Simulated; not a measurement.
Gas-phase electronic energies from the program, PBE0-D4/def2-TZVP geometries. CCSD(T)/CBS adds triple-zeta CCSD(T) − MP2 to the extrapolated MP2 energy (def2 sets, frozen cores). Functionals use def2-TZVPP. B3LYP here is the variant with VWN-RPA as its local correlation; programs differ in this. For Br outer-core shells are correlated without core-valence functions, which leaves a few kJ/mol of doubt a bond. Scalar relativity is left out up to krypton. One conformer a species, not always the lowest.

Consider the redistribution: `[AlH2][Br]` + `[SiH3][O][ZnH]` → `[SiH3][O][AlH][Br]` + `[ZnH2]`.

```json
{"level": "PBE-QIDH", "ΔE (kJ/mol)": "-86.1"}
{"level": "B3LYP", "ΔE (kJ/mol)": "-87.9"}
```

**Question.** What does CCSD(T)/CBS give? (Best estimate.)

**Answer.** Computed: -83.2 kJ/mol. The listed levels differ from it by -2.9, -4.7 kJ/mol.

Largest T1 diagnostic among the species: 0.016.

From BLYP to BHLYP (50 % exact exchange), in def2-TZVPP and without D4, ΔE moves by −5.5 kJ/mol. The D4 term adds −3.9 kJ/mol with B3LYP and −2.3 kJ/mol with PBE0; it sums over pairs of atoms, weighted by their polarisabilities, and B3LYP, whose exchange is more repulsive, gets the larger term. At CCSD(T), def2-SVP lies +9.5 kJ/mol from the extrapolated value and def2-TZVPP −3.4 kJ/mol.

Wall-clock times of runs on species here (3 to 8 atoms): PBE0-D4/def2-TZVPP single point (4 runs), 0.75 to 3.1 s each; CCSD(T)/def2-TZVPP single point (2 runs), 11 to 92 s each. They ran on 2 to 4 threads of AMD EPYC 7R13 or Arm Neoverse V2 (where recorded). Some hosts were shared with other jobs. The program was a development build.
